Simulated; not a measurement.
Reactions of C2H10BNSi, SMILES `CNB[SiH2]C`.

Gas-phase electronic energies from the program, PBE0-D4/def2-TZVP geometries. CBS: MP2 limit from def2 TZ/QZ plus the TZ coupled-cluster correction, frozen cores. This one scheme is used for every species, atoms too. For atomizations the MP2-based limit and the directly extrapolated one differ by several kJ/mol either way, and by 10 to 25 for some Ge, Se and Sn compounds, so smaller differences from it don't rank the levels. Open shells (•) are unrestricted, without spin–orbit coupling. Spin–orbit coupling would lower the free atoms: a little for B, C, Si. Bonds to Br, Ge are less sure, by a few kJ/mol each and by 10 to 20 or more in all where they break to atoms, as the def2 sets lack core-valence functions. Scalar relativity is left out up to krypton. Each species was taken in one conformer, which may not be the lowest.

Problem. Order these by ΔE at CCSD(T)/CBS, lowest first. (Best estimate.)
A. `CNB[SiH2]C` → `BN([SiH3])CC`
B. `CNB[SiH2]C` + H₂ → `B[SiH2]C` + CH₃NH₂
C. `CNB[SiH2]C` + `[NH2][GeH3]` → `C[NH][GeH3]` + `CNB[SiH3]`
D. `CNB[SiH2]C` + HBr → `C[SiH2]BBr` + CH₃NH₂
E. `CNB[SiH2]C` → `CCBN[SiH3]`
F. `CNB[SiH2]C` → B• + 2 C• + 10 H• + N• + Si•
G. `CNB[SiH2]C` → `B[SiH2]C` + `C=N`
H. `CNB[SiH2]C` → `BCN[SiH2]C`

Solution. E (-0.84 eV), A (-0.21 eV), D (+0.66 eV), C (+0.79 eV), H (+0.92 eV), B (+1.51 eV), G (+2.98 eV), F (+56.30 eV).

Largest T1 diagnostic: 0.014, for B•.

Wall-clock times of runs on species here (2 to 15 atoms): PBE0-D4/def2-TZVP relaxation (13 runs), 0.15 s to 2.6 min each; PBE0-D4/def2-TZVP vibrational analysis (10 runs), 0.15 s to 7.2 min each. They ran on 2 to 4 threads of various AMD EPYC, Arm Neoverse and Intel Xeon processors (where recorded). Some hosts were shared, so the times are rough. The program was a development build.
